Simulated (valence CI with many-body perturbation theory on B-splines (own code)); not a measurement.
Ts¹⁴⁺: what the settings do

Computed by configuration interaction combined with many-body perturbation theory (CI+MBPT): three valence electrons over a frozen Dirac-Fock core [Rn] 5f14, radial functions for each j: 6 s, 6 p, 5 d, 5 f, 1 g, with the one-electron correlation potential Σ1 (screened to all orders), the two-electron term Σ2, the three-electron term Σ3, Breit, model QED; selected single and double excitations, second order for the rest, scaled by the run's own slope (own B-spline code, finite nucleus).

No measured levels were compared; by estimate terms of the open shell hold to 2 to 4 % of their energy, and close levels can change places. Only levels of the ground parity were solved; by the run's estimate the other parity begins above the list, which can be wrong where configurations are misplaced. The start configuration was taken from a lighter ion of the sequence.

The reference run has the lowest level (6d3/2^3) J=3/2 and an ionisation energy of 248.722 eV. Its largest variational space holds 3187 state functions.

Levels are named by their leading jj configuration (3d3/2^4 stands for four electrons in 3d with j = 3/2), which in mixed levels can hold well under half, so a name can repeat and another be missing. Letters in brackets count levels of one name in rising energy.

Changed runs:
A. factor on the speed of light 1 → 10; QED terms on → off
B. hole-hole ladder in Σ2 on → off
C. scale of Σ1 1 → 0
D. closed core [Rn] 5f14 → [Rn] 5f14 6d1 (bad on purpose)

Excitation energies of the reference run in cm⁻¹, and shifts in cm⁻¹:

| Level | Reference | A | B | C |
| --- | --- | --- | --- | --- |
| (6d3/2^2 6d5/2) J=5/2 [a] | 59014 | -58776 | -420 | -3088 |
| (6d3/2^2 6d5/2) J=3/2 | 65540 | -50453 | -105 | -3033 |
| (6d3/2^2 6d5/2) J=7/2 | 71348 |  | -314 | -3191 |
| (6d3/2^2 6d5/2) J=1/2 | 71483 | -56512 | +152 | -3083 |
| (6d3/2^2 6d5/2) J=9/2 | 72246 |  | -509 | -3114 |
| (6d3/2^2 6d5/2) J=5/2 [b] | 97887 |  | +438 | -3368 |
| (6d3/2 6d5/2^2) J=7/2 [a] | 129199 |  | -427 | -6152 |
| (6d3/2 6d5/2^2) J=9/2 | 134958 |  | -572 | -6255 |
| (6d3/2 6d5/2^2) J=3/2 [a] | 139482 |  | +434 | -6195 |
| (6d3/2 6d5/2^2) J=1/2 | 141557 | -118266 | +420 | -6223 |
| (6d3/2 6d5/2^2) J=5/2 [a] | 144856 | -118966 | +28 | -6087 |
| (6d3/2 6d5/2^2) J=11/2 | 146554 | -123344 | -671 | -6271 |
| Ionisation energy (eV) | 248.722 | +1.007 | -0.098 | -2.253 |

A blank means that the level has no clear partner in that run.

Run D: It gave no result: the perturbation theory needs a core of closed shells. The program said: "the core must hold closed shells only".

Cost: 4 of the runs behind this took 77 to 79 s of wall time each, on one thread of Arm Neoverse V1. The hosts were shared with other jobs.
